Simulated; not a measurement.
**One molecule, several partners**

HCl beside different partners, each pair relaxed from a docking trial to one local arrangement, named by its closest contact against the van der Waals radii; a more strongly bound one may exist. Pairs that react, share a proton or have a doubtful reference are left out. Counterpoise interaction energies from the frozen fragments; negative means bound. Gas-phase electronic energies, without zero-point energy, by CCSD(T) at an estimated basis limit (MP2 extrapolated from triple and quadruple zeta, plus CCSD(T) − MP2 in triple zeta); the program, def2-TZVPPD and QZVPPD, frozen cores, on PBE0-D4/def2-TZVP structures. Extrapolation: Hartree–Fock as exp(−7.88 √X), correlation as X^−2.97.

```json
{"partner": "C₂H₃N (SMILES CC#N)", "closest contact, atom of HCl first (Å)": "H···N 1.93", "Hartree–Fock limit (kcal/mol)": "-3.44", "interaction energy (kcal/mol)": "?"}
{"partner": "H₂O₂ (SMILES OO)", "closest contact, atom of HCl first (Å)": "H···O 1.89", "Hartree–Fock limit (kcal/mol)": "-2.12", "interaction energy (kcal/mol)": "-4.44"}
{"partner": "CH₄", "closest contact, atom of HCl first (Å)": "H···C 2.50", "Hartree–Fock limit (kcal/mol)": "0.41", "interaction energy (kcal/mol)": "-1.18"}
{"partner": "Si₂H₆O₇ (SMILES O[Si](O)(O)O[Si](O)(O)O)", "closest contact, atom of HCl first (Å)": "H···O 1.79", "Hartree–Fock limit (kcal/mol)": "-2.33", "interaction energy (kcal/mol)": "-7.08"}
{"partner": "CH₃NO (SMILES NC=O)", "closest contact, atom of HCl first (Å)": "H···O 1.59", "Hartree–Fock limit (kcal/mol)": "-5.29", "interaction energy (kcal/mol)": "-10.17"}
{"partner": "SO₂", "closest contact, atom of HCl first (Å)": "H···O 2.06", "Hartree–Fock limit (kcal/mol)": "-1.29", "interaction energy (kcal/mol)": "-2.72"}
```

Problem. What is the interaction energy with C₂H₃N (SMILES CC#N)? (An estimate is asked for; the value comes from the calculation.)

Solution. The calculation gives: -5.79 kcal/mol. It counts from the two fragments frozen as in the pair.

No T1 diagnostic of these runs exceeds 0.021.

For scale, one of the runs: CCSD(T)/def2-TZVPPD, 546 basis functions, launched by `dft run in.yaml --threads 11 --pin off --events-out ev --progress --plain --max-ram 110592MiB --backend cuda --devices 0, --max-vram 75GiB`. Time: 40 s of wall clock on 11 CPU threads of an AMD EPYC 7R13 and one NVIDIA H100; the host was shared. Peak host memory: 1.3 GiB.
